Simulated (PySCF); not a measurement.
The PySCF input:
```python
from pyscf import gto, scf, dft

mol = gto.M(
    atom='''
O    -1.599538   -0.079238    0.011619
C    -0.613265    0.524073    0.213067
S     1.050591   -0.121367   -0.022084
''',
    basis='sto-3g',
    charge=0,
    spin=2,
    verbose=4,
)

mf = dft.UKS(mol)
mf.xc = 'pbe'
mf.kernel()
g = mf.nuc_grad_method()
grad = g.kernel()
```

Task: What dipole moment does PySCF with PBE/STO-3G, gradient give?

Result: 1.11 D

Task: What nuclear repulsion energy does PBE/STO-3G, gradient give?

Result: 75.4187 Eh

The dipole moment belongs to the triplet on which the SCF converged, which isn't shown to be the lowest triplet; the ground state of OCS is a linear singlet. The nuclear repulsion energy depends only on the nuclear charges and the geometry, not on the functional, basis or spin state.
